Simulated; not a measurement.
# Nudged elastic band run: BCl2HTe

Input file:

```yaml
crystal:
  periodic: [false, false, false]
  atoms:
    - { symbol: Cl, position_ang: [0.617965, 0.095965, 1.776602] }
    - { symbol: B, position_ang: [0.397944, -0.479729, 0.132097] }
    - { symbol: Cl, position_ang: [1.240018, -1.935024, -0.394002] }
    - { symbol: Te, position_ang: [-0.874166, 0.519193, -1.30858] }
    - { symbol: H, position_ang: [-1.331862, 1.725995, -0.247517] }
basis:
  gaussian: { orbitals: def2-SVP }
hamiltonian:
  xc: b3lyp
neb:
  order_check: false
  images: 7
  f_tol: 0.05
  max_iterations: 60
  initial_path: idpp
  final_atoms:
    - { symbol: Cl, position_ang: [0.9868642, -0.25648767, 2.0757946] }
    - { symbol: B, position_ang: [0.368331, -0.28001064, 0.42636713] }
    - { symbol: Cl, position_ang: [0.8656691, -1.56176641, -0.66752513] }
    - { symbol: Te, position_ang: [-0.99153331, 1.30118112, -0.15958677] }
    - { symbol: H, position_ang: [-1.179432, 0.7234836, -1.71644983] }
```

Command:

```bash
$ dft run input.yaml --threads 1 --pin off --max-ram 2048MiB --backend cpu --events-out ev --progress --plain --runs-dir out
```

Output, in part (warnings, iteration lines, the closing report on the highest movable image, with atoms numbered from 0):

```
NEB end point (image 0): max|allowed force component| = 1.330e-2 eV/Å (the criterion of neb.relax_end_points is 1.000e-2)
NEB end point (image 8): max|allowed force component| = 7.065e-3 eV/Å (the criterion of neb.relax_end_points is 1.000e-2)
NEB iter   1: max|band force component| = 1.352e0 eV/Å  barrier→ = 0.6207 eV  barrier← = 0.6207 eV  Δτ_max = 0.2000 Å  (237 SCF iters)
NEB iter   2: max|band force component| = 6.767e-1 eV/Å  barrier→ = 0.4870 eV  barrier← = 0.4870 eV  Δτ_max = 0.0714 Å  (218 SCF iters)
NEB iter   3: max|band force component| = 4.697e-1 eV/Å  barrier→ = 0.4643 eV  barrier← = 0.4643 eV  CI = image 4  Δτ_max = 0.0218 Å  (213 SCF iters)
NEB iter   4: max|band force component| = 3.864e-1 eV/Å  barrier→ = 0.4588 eV  barrier← = 0.4588 eV  CI = image 4  Δτ_max = 0.0123 Å  (220 SCF iters)
NEB iter   5: max|band force component| = 3.198e-1 eV/Å  barrier→ = 0.4555 eV  barrier← = 0.4555 eV  CI = image 4  Δτ_max = 0.0180 Å  (216 SCF iters)
NEB iter   6: max|band force component| = 2.624e-1 eV/Å  barrier→ = 0.4534 eV  barrier← = 0.4534 eV  CI = image 4  Δτ_max = 0.0226 Å  (215 SCF iters)
NEB iter   7: max|band force component| = 2.248e-1 eV/Å  barrier→ = 0.4521 eV  barrier← = 0.4521 eV  CI = image 4  Δτ_max = 0.0269 Å  (216 SCF iters)
NEB iter   8: max|band force component| = 2.209e-1 eV/Å  barrier→ = 0.4514 eV  barrier← = 0.4514 eV  CI = image 4  Δτ_max = 0.0159 Å  (216 SCF iters)
NEB iter   9: max|band force component| = 1.694e-1 eV/Å  barrier→ = 0.4510 eV  barrier← = 0.4510 eV  CI = image 4  Δτ_max = 0.0072 Å  (219 SCF iters)
NEB iter  10: max|band force component| = 1.143e-1 eV/Å  barrier→ = 0.4507 eV  barrier← = 0.4507 eV  CI = image 4  Δτ_max = 0.0045 Å  (174 SCF iters)
NEB iter  11: max|band force component| = 8.424e-2 eV/Å  barrier→ = 0.4505 eV  barrier← = 0.4505 eV  CI = image 4  Δτ_max = 0.0053 Å  (166 SCF iters)
NEB iter  12: max|band force component| = 4.837e-2 eV/Å  barrier→ = 0.4504 eV  barrier← = 0.4504 eV  CI = image 4  Δτ_max = 0.0000 Å  (357 SCF iters)
Total energy: -33027.86873146 eV, -1213.7517887878 hartree
Atom 0 at     1.291033     0.243805     1.639503 Å, force    -0.000897     0.000345    -0.004376 eV/Å
Atom 1 at     0.513801    -0.334392     0.180756 Å, force     0.004686    -0.006796     0.005490 eV/Å
Atom 2 at     0.490751    -2.058622    -0.124114 Å, force     0.000557     0.004449    -0.000974 eV/Å
Atom 3 at    -0.398084     1.102279    -1.281328 Å, force     0.000737    -0.001728     0.002574 eV/Å
Atom 4 at    -1.847604     0.973330    -0.456217 Å, force    -0.005082     0.003730    -0.002714 eV/Å
Dipole moment:    -0.014783    -0.028962     0.044543 e Å
```

It converged. A vibrational analysis at the climbing image gives one clearly imaginary mode, 315i cm⁻¹: a first-order saddle point.

Final band (atoms are numbered from 1 in the order of the input):

| image | path coordinate (Å) | energy (eV) | dihedral Cl3–B2–Te4–H5 (°) |
| --- | --- | --- | --- |
| 0 | 0.00 | 0.00 | 180 |
| 1 | 0.41 | 0.07 | 157 |
| 2 | 0.82 | 0.22 | 135 |
| 3 | 1.23 | 0.38 | 113 |
| 4 | 1.65 | 0.45 | 91 |
| 5 | 2.06 | 0.38 | 69 |
| 6 | 2.47 | 0.22 | 47 |
| 7 | 2.88 | 0.07 | 24 |
| 8 | 3.29 | 0.00 | 0 |

Run time: 3.1 min on 1 CPU thread of a shared host.
